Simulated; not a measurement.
Harmonic frequencies (cm⁻¹) at PBE0-D4/def2-TZVP from the program: 43, 83, 127, 238, 264, 297, 333, 422, 501, 513, 616, 694, 713, 764, 771, 820, 866, 939, 1269, 1348, 1443, 1448, 1572, 2734, 2781, 3050, 3125, 3174, 3617, 3724.

Each molecule was computed in one conformer, which needn't be the lowest.

Task: Which molecule is it?
A. `C[Si]1(N)BB1`
B. `[OH][SnH2][O][SiH3]`
C. `C/C=N\[SiH3]`
D. `CC1=CB(Cl)C1`

Result: A.

Wall times of runs on species here: PBE0-D4/def2-TZVP vibrational analysis (4 runs), 1.9 to 3 min each. They ran on 2 to 4 threads of various AMD EPYC, Arm Neoverse and Intel Xeon processors (where recorded). Some shared hosts; development build.
